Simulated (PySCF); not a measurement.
A GIAO shielding run with PySCF 2.14 (density fitting, non-relativistic, gas phase) on SMILES C#C[C@@H]1C[C@]1(CF)S[SiH3], C6H9FSSi:

```
{"job": {"kind": "nmr", "xc": "PBE0", "basis": "pcSseg-1"}, "charge": 0, "multiplicity": 1}
C      1.317861     1.748373     2.045130
C      1.051954     0.678752     1.576004
C      0.728494    -0.576982     0.981216
C      1.647528    -1.159754    -0.059977
C      0.303975    -0.642887    -0.474001
C     -0.771137    -1.629773    -0.841645
F     -1.982048    -1.256137    -0.297368
S      0.281816     0.875222    -1.454547
Si    -1.561166     1.773693    -0.787320
H      1.557589     2.674777     2.473723
H      0.225270    -1.264446     1.654032
H      1.819987    -2.226163    -0.067839
H      2.503676    -0.568218    -0.346191
H     -0.913354    -1.672909    -1.926099
H     -0.550292    -2.629092    -0.450310
H     -2.661131     1.153430    -1.513353
H     -1.643291     1.566584     0.647891
H     -1.364489     3.161848    -1.171002
```

Hardware: 1 thread of an Arm Neoverse N1, shared host. The job also computes population analyses, field gradients.

Q: How large is the calculation?

A: 84 electrons, 212 basis functions and 1143 auxiliary functions.

Q: How long does it take?

A: 67 s of wall time, with 14 SCF cycles and 5 response iterations. Times on a shared host scatter by some tens of per cent.
